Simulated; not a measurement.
Input (B97M-V/def2-TZVPD):

Input:
```yaml
crystal:
  periodic: [false, false, false]
  atoms:
    - {symbol: Ag, position_ang: [-0.00000000, -0.00000000, -1.51076629]}
    - {symbol: I, position_ang: [0.00000000, 0.00000000, 1.33973614]}
basis:
  gaussian:
    orbitals: def2-TZVPD
hamiltonian:
  xc: {name: B97M-V}
total_charge: -1
magnetization: {spin_polarized: true, initial_magnetization: 1}
output: {forces: true}
```

Output:

```
Functional definition: B97M-V
integrals: 0.04 GiB planned
767 factors; their error is unknown
mean field: 0.48 GiB planned
mean field evaluation 1: about -12100.6787 eV, gradient 2.5e1 eV
mean field evaluation 2: about -12095.7558 eV, gradient 4.6e1 eV
mean field evaluation 4: about -12102.9675 eV, gradient 2.1e0 eV
mean field evaluation 8: about -12102.9864 eV, gradient 1.8e-2 eV
mean field evaluation 16: about -12102.9864 eV, gradient 2.3e-5 eV
mean field -12102.98637385 eV, -444.7765455401 hartree, gradient 2.3e-5 eV, S^2 0.751573; 0 other end points of the search recorded, 0 dependent functions left out
the calculation of the forces begins
reference -12102.98643359 eV, -444.7765477356 hartree; 23, 22 occupied and 76, 77 virtual orbitals, 767 factors
Total energy: -12102.98643359 eV, -444.7765477356 hartree
Atom 0 at    -0.000000    -0.000000    -1.510766 Å, force    -0.000000     0.000000     0.043714 eV/Å
Atom 1 at     0.000000     0.000000     1.339736 Å, force    -0.000000    -0.000000    -0.043714 eV/Å
Dipole moment:    -0.000000    -0.000000    -0.070904 e Å
```

The spin state was set by rule; other spins were not relaxed.
